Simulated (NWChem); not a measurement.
```
                SMILES   formula  geometry optimised at
-  -------------------  --------  ---------------------
A     [Cl][Sc]([F])[F]    ScClF2          PBE0/def2-SVP
B  [CH3][In]([CH3])[F]   C2H6FIn    PBE-D3(BJ)/def2-SVP
C          CC[SiH](O)F  C2H7FOSi          PBE0/def2-SVP
D        [Cl][InH][Br]   InHBrCl          PBE0/def2-SVP
```

Problem. Rank by dipole moment, lowest first, as NWChem gives it at B3LYP/def2-SVP; def2 core potentials past Kr. Flexible species stand in one conformer each, which need not be the lowest.

Solution. A (0.65 D), D (2.27 D), C (3.13 D), B (3.58 D)
